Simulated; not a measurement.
Consider the formal exchange of groups at the Si–H bond: `CB1O[SiH2]1` + `[GeH3][I]` → `CB1O[SiH]1[GeH3]` + HI.

Calculated with an electronic-structure code (gas phase, PBE0-D4/def2-TZVP geometries, no zero-point term in ΔE). CCSD(T)/CBS adds triple-zeta CCSD(T) − MP2 to the extrapolated MP2 energy (def2 sets, frozen cores). DFT in def2-TZVPP. B3LYP here is the variant with VWN-RPA as its local correlation; programs differ in this. def2 core potentials past Kr. For Ge, I outer-core shells are correlated without core-valence functions, which leaves a few kJ/mol of doubt a bond. Scalar relativity is left out up to krypton.

```
             level  ΔE (kJ/mol)
          B3LYP-D4         60.6
           ωB97M-V         63.9
            B2PLYP         64.7
            r2SCAN         59.2
CCSD(T)/def2-TZVPP         57.2
    MP2/def2-QZVPP         69.4
SCS-MP2/def2-QZVPP         70.8
      HF/CBS(def2)         86.6
```

Q: What does CCSD(T)/CBS give? (An estimate is asked.)

A: Computed: +61.6 kJ/mol. The listed levels differ from it by -1.0, 2.3, 3.1, -2.4, -4.4, 7.8, 9.2, 25.0 kJ/mol.

Largest T1 diagnostic among the species: 0.015.

From PBE to PBE0 (25 % exact exchange), in def2-TZVPP and without D4, ΔE moves by +6.5 kJ/mol. In def2-TZVPP, CCSD(T) changes the Hartree–Fock value by −27.9 kJ/mol (the triples alone add −2.8 kJ/mol) and MP2 changes it by −18.8 kJ/mol.

CCSD(T)/CBS has its own doubt, a few kJ/mol and more with outer-core shells, so smaller differences from it don't rank the levels.

Wall times of runs on species here (2 to 12 atoms): PBE0-D4/def2-TZVPP single point (4 runs), 0.35 to 4 s each; CCSD(T)/def2-TZVPP single point (4 runs), 0.8 s to 5.1 min each. They ran on 2 to 4 threads of Arm Neoverse V2 or Intel Xeon Platinum 8488C (where recorded). Some hosts were shared, so the times are rough. The program was a development build.
